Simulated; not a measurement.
Results of a calculation; reference values are marked as such.
Ionisation of the lawrencium ion Lr3+, [Rn] 5f14, to [Rn] 5f13 as the strength of local exchange is varied. Level of theory: Dirac Kohn-Sham, Slater X-alpha exchange (alpha = 2/3 is LDA exchange), no correlation, spin-unpolarised, spherical densities, finite nucleus; Fermi nuclear charge, rms radius 5.95 fm (estimated from 0.836 A^(1/3) + 0.57 fm) (a radial shooting solver on a logarithmic mesh with Libxc functionals).

alpha  E(Lr3+) (hartree)  exchange (hartree)  IE (eV)  -e of the level emptied (eV)  <r> of it (bohr)
0.579        -37621.5873           -489.0293   40.459                32.129 (5f7/2)             1.019
0.667        -37695.9908           -564.5341   43.049                34.538 (5f7/2)             1.005
0.751        -37767.1574           -636.8958   45.600                36.922 (5f7/2)            0.9914
0.958        -37943.1359           -816.4173   52.206                43.136 (5f7/2)            0.9613

NIST Atomic Spectra Database: 43.6 +/- 0.4 eV (semi-empirical). The Delta-SCF value meets it near alpha = 0.69. Spin polarisation and multiplet splitting are left out, so open shells lie too high by an amount that depends on their filling.

Beside tabulated values, note that spin-unpolarised runs miss the spin-polarisation part of the exchange energy of open shells.

Cost: 8 timed runs behind this took 0.18 to 0.19 s of wall time each (median 0.18 s), on one thread (processor not recorded).
